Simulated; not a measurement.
All-electron atom: neutral gold in [Kr] 4d10 4f14 5s2 5p5.75 5d10 6s1 6p0.25 (fractional occupations, a model configuration).

Calculated with a radial shooting solver on a logarithmic mesh with Libxc functionals: scalar-relativistic Kohn-Sham, exchange-only r2SCAN, spin-polarised, spherical densities, finite nucleus; open shells are filled with parallel spins first (spin-orbit coupling, left out, can overturn this in heavy ions); meta-GGA in the generalised Kohn-Sham scheme; Fermi nuclear charge, rms radius 5.4371 fm.

Energy parts (eV):
total: -517135.74
kinetic: 578459.44
electron-nucleus: -1286682.27
Hartree: 200824.83
exchange: -9737.74

Orbitals (lengths in bohr, moments of r in powers of bohr):
orbital  occ.  eigenvalue (eV)      <r^2>
1s up       1        -80846.31  0.0003934
1s down     1        -80846.24  0.0003934
2s up       1        -14294.82   0.005995
2s down     1        -14294.82   0.005995
2p up       3        -12357.53   0.005048
2p down     3        -12357.51   0.005048
3s up       1        -3386.135    0.03859
3s down     1        -3386.111    0.03859
3p up       3        -2821.532    0.03970
3p down     3        -2821.502    0.03970
3d up       5        -2216.565    0.03294
3d down     5        -2216.537    0.03294
4s up       1        -742.8494     0.1868
4s down     1        -742.7794     0.1868
4p up       3        -556.7530     0.2132
4p down     3        -556.6801     0.2131
4d up       5        -331.8611     0.2425
4d down     5        -331.7743     0.2424
5s up       1        -111.5731     0.9745
5s down     1        -111.2061     0.9747
4f up       7         -82.6702     0.3015
4f down     7         -82.5586     0.3012
5p up       3         -62.3868      1.310
5p down  2.75         -62.0494      1.305
5d up       5          -7.6530      3.124
5d down     5          -7.0104      2.945
6s up       1          -6.2956      9.379
6s down     0          -4.4623      9.563
6p up    0.25          -0.8467      32.11

The highest occupied level is 6p up at -0.847 eV. The configuration is held as typed, so some empty levels lie below it. Summed over all electrons, <r^2> = 66.20 bohr^2, which gives a Langevin (diamagnetic) susceptibility term of -52.4 x 10^-6 cm^3/mol. The electron density at the nucleus is 2.301e+06 e/bohr^3 (large components only). Spin moment in Bohr magnetons: 1.5.

The calculation behind this took 0.44 s (wall time) on one thread (processor not recorded).
